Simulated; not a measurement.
Results at the PBE0-D4/def2-TZVP geometry: size of the dipole moment (B3LYP/def2-TZVPP) 1.08 D; HOMO–LUMO gap (ωB97M-V/def2-TZVPP) 9.18 eV; LUMO energy (B3LYP/def2-TZVPP) -1.09 eV.

Question: Which molecule gave them?
A. `CC(C)(F)C=O`
B. `O=CS[SiH3]`
C. `CC([SiH3])[TeH]`
D. `[CH3][Ga]([SiH3])[GeH]([CH3])[SiH3]`

Answer: C. The others give `[CH3][Ga]([SiH3])[GeH]([CH3])[SiH3]`: 1.67, 8.30, -2.22; `O=CS[SiH3]`: 1.14, 11.18, -1.45; `CC(C)(F)C=O`: 1.40, 11.24, -1.42.

B3LYP here is the variant with VWN-RPA as its local correlation; programs differ in this.

Wall-clock times of runs on species here: PBE0-D4/def2-TZVP vibrational analysis (2 runs), 1.9 to 3.3 min each. They ran on 2 to 4 threads of Arm Neoverse V1 or virtual AMD Turin. Shared hosts; development build.
